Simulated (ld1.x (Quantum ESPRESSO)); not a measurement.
## Building the RRKJ potential for La (Z = 57) (PBE, scalar-relativistic).

ld1.x (Quantum ESPRESSO) 7.5 input, shortened:

```
&input
   title='La', zed=57., rel=1, dft='PBE', iswitch=3,
   config='[Xe] 4f0 5d1 6s2 6p0'
 /
 &inputp
   pseudotype=2, tm=.false., lloc=-1, rcloc=0.80,
   nlcc=.true., rcore=0.65
 /
4
5S  1  0   2.00   0.00  2.80  2.80  0.0
5P  2  1   6.00   0.00  1.80  1.80  0.0
5D  3  2   1.00   0.00  3.55  3.55  0.0
4F  4  3   0.00   0.00  0.90  0.90  0.0
 &test
   configts(1)='4f0 5s2 5p6 5d1 6s2 6p0'
 /
```

Occupied shells without a wave of their own: 6s. They enter only through the test configuration that unscreens the potential, and ld1.x also counts them in the model core charge.

All-electron outer shells of the reference configuration (PBE, scalar-relativistic, ld1.x):

| shell | level (eV) | outermost node (bohr) | outermost maximum (bohr) |
| --- | --- | --- | --- |
| 4p | -200.00 | 0.34 | 0.63 |
| 4d | -103.85 | 0.32 | 0.68 |
| 5s | -38.92 | 0.77 | 1.41 |
| 5p | -22.40 | 0.83 | 1.58 |
| 4f | -4.35 | – | 0.75 |
| 6s | -3.68 | 1.86 | 3.84 |
| 5d | -3.09 | 0.95 | 2.21 |
| 6p | -1.35 | 2.21 | 4.93 |

(1) Is a potential produced?

Answers

(1) No. ld1.x (Quantum ESPRESSO) 7.5 stopped with "compute_phi: phi has nodes before r_c": the RRKJ expansion in Bessel functions gave a pseudo-wave with a node inside its radius. Before that it printed "This function has    1 nodes for 0 < r <    1.790".

Run time: the calculation behind this lasted 0.13 s of wall time on one thread (processor not recorded).
